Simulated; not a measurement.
`C[S][Ga]([CH3])[F]` → `[CH2]` (triplet) + `[CH3][Ga]([F])[SH]` at 700 K and 1 bar (formal loss of a carbene).

Program: an electronic-structure code. Geometries: PBE0-D4/def2-TZVP. ΔE: electronic, gas phase. CCSD(T)/CBS is the MP2 limit (def2-TZVPP, def2-QZVPP) plus CCSD(T) − MP2 in def2-TZVPP, frozen cores. This one scheme is used for every species. Triplets are unrestricted, without spin–orbit coupling. For Ga outer-core shells are correlated without core-valence functions, which leaves a few kJ/mol of doubt a bond. Scalar relativity is left out up to krypton. Each species was taken in one conformer, which may not be the lowest.

| species | CCSD(T)/CBS energy (Eh) | H − E (kJ/mol) | S (J/(mol·K)) |
| --- | --- | --- | --- |
| `C[S][Ga]([CH3])[F]` | -2501.31492 | 288.6 | 536.0 |
| `[CH2]` (triplet) | -39.09499 | 70.4 | 226.8 |
| `[CH3][Ga]([F])[SH]` | -2462.06172 | 193.2 | 459.2 |

H − E and S are ideal-gas, rigid-rotor, harmonic terms from PBE0-D4/def2-TZVP, for one conformer and one mirror image of each species, with the whole ground term of open shells counted as degenerate. 1 Eh = 2625.50 kJ/mol, R = 8.31446 J/(mol·K).

Task: By hand: ΔE, ΔH, ΔS and ΔG.

Result: ΔE = (-39.09499) + (-2462.06172) − (-2501.31492) = 0.15821 Eh = 415.4 kJ/mol. Δ(H − E) = 70.4 + 193.2 − 288.6 = -25.0, so ΔH = 390.4 kJ/mol. ΔS = 226.8 + 459.2 − 536.0 = 150.0 J/(mol·K). ΔG = 390.4 − 700 × (150.0)/1000 = 285.4 kJ/mol.

Task: By hand: the equilibrium constant, and the temperature at which ΔG would vanish if ΔH and ΔS stayed fixed.

Result: log₁₀ K = −ΔG/(RT ln 10) = -21.3. ΔG = 0 at ΔH/ΔS = 2603 K, far beyond where these terms or the molecules hold.

The number of gas molecules changes by +1, which sets the sign of ΔS. A doubt of 5 kJ/mol in ΔE shifts log₁₀ K by 0.4 here. Other conformers and mirror images would add mixing entropy, several J/(mol·K) or more a flexible species. Modes under 60 cm⁻¹, often nearly free rotors, make the harmonic entropy too high. A triplet takes part, so the spin changes. These are equilibria of isolated gas molecules and say nothing of rates. Largest T1 diagnostic: 0.013 (customary marks: 0.02 for closed shells, 0.045 for open ones).

Wall times of runs on species here (3 to 11 atoms): PBE0-D4/def2-TZVPP single point (3 runs), 0.5 to 2.4 s each on 2 to 4 threads; CCSD(T)/def2-QZVPP single point, 5.5 s on 2 threads; MP2/def2-QZVPP single point (2 runs), 10 to 14 s each on 4 threads; PBE0-D4/def2-TZVP relaxation (3 runs), 2.4 to 90 s each on 2 to 4 threads; PBE0-D4/def2-TZVP vibrational analysis (3 runs), 1.9 to 93 s each on 2 to 4 threads; CCSD(T)/def2-TZVPP single point (3 runs), 1 to 82 s each on 2 to 4 threads. They ran on various AMD EPYC and Arm Neoverse processors (where recorded). Some hosts were shared, and the program was a development build.
